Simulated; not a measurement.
Species: Db I. Configuration: [Rn] 5f14 6d3.75 7s1.25 (fractional occupations, a model configuration).

All-electron calculation, Dirac Kohn-Sham, PBE, spin-unpolarised, spherical densities, finite nucleus; open shells are shared between the two j in proportion to 2j + 1; Fermi nuclear charge, rms radius 5.96 fm (estimated from 0.836 A^(1/3) + 0.57 fm). Program: a radial shooting solver on a logarithmic mesh with Libxc functionals.

Energy parts (eV):
| part | energy |
|---|---|
| total | -1080811.55 |
| kinetic | 1445527.73 |
| electron-nucleus | -2903565.81 |
| Hartree | 394021.53 |
| exchange-correlation | -16795.00 |

Orbitals (lengths in bohr, moments of r in powers of bohr; r(90%) holds 90 % of the orbital's charge):
| orbital | occ. | eigenvalue (eV) | r(90%) | <r> | <1/r> |
|---|---|---|---|---|---|
| 1s1/2 | 2 | -161074.4 | 0.0208 | 0.01106 | 159.1 |
| 2s1/2 | 2 | -31734.86 | 0.0729 | 0.04547 | 41.68 |
| 2p1/2 | 2 | -30814.38 | 0.0621 | 0.03592 | 41.91 |
| 2p3/2 | 4 | -23242.90 | 0.0784 | 0.04810 | 26.61 |
| 3s1/2 | 2 | -8336.650 | 0.177 | 0.1195 | 14.85 |
| 3p1/2 | 2 | -7898.095 | 0.169 | 0.1111 | 14.82 |
| 3p3/2 | 4 | -6094.739 | 0.199 | 0.1328 | 10.75 |
| 3d3/2 | 4 | -5407.151 | 0.177 | 0.1136 | 10.65 |
| 3d5/2 | 6 | -5075.237 | 0.185 | 0.1197 | 9.961 |
| 4s1/2 | 2 | -2284.511 | 0.368 | 0.2570 | 6.357 |
| 4p1/2 | 2 | -2075.509 | 0.367 | 0.2531 | 6.262 |
| 4p3/2 | 4 | -1575.396 | 0.423 | 0.2937 | 4.873 |
| 4d3/2 | 4 | -1247.764 | 0.423 | 0.2861 | 4.703 |
| 4d5/2 | 6 | -1161.858 | 0.438 | 0.2974 | 4.459 |
| 4f5/2 | 6 | -730.3902 | 0.425 | 0.2781 | 4.233 |
| 4f7/2 | 8 | -705.8583 | 0.433 | 0.2834 | 4.142 |
| 5s1/2 | 2 | -546.3755 | 0.727 | 0.5163 | 2.910 |
| 5p1/2 | 2 | -456.9347 | 0.750 | 0.5285 | 2.802 |
| 5p3/2 | 4 | -321.8123 | 0.868 | 0.6119 | 2.263 |
| 5d3/2 | 4 | -191.2407 | 0.955 | 0.6598 | 2.048 |
| 5d5/2 | 6 | -171.5490 | 0.995 | 0.6871 | 1.948 |
| 6s1/2 | 2 | -82.4025 | 1.58 | 1.114 | 1.228 |
| 6p1/2 | 2 | -54.0154 | 1.76 | 1.222 | 1.105 |
| 6p3/2 | 4 | -31.4779 | 2.17 | 1.495 | 0.8675 |
| 5f5/2 | 6 | -24.2325 | 1.38 | 0.8892 | 1.484 |
| 5f7/2 | 8 | -20.9029 | 1.43 | 0.9163 | 1.440 |
| 7s1/2 | 1.25 | -6.1995 | 4.68 | 3.167 | 0.3990 |
| 6d3/2 | 1.5 | -3.3161 | 3.97 | 2.465 | 0.5347 |
| 6d5/2 | 2.25 | -2.2468 | 4.53 | 2.768 | 0.4794 |

The highest occupied level is 6d5/2 at -2.247 eV. The electron density at the nucleus is 1.878e+07 e/bohr^3.

Timing: the run behind this took 0.16 s (wall time) on one thread (processor not recorded).
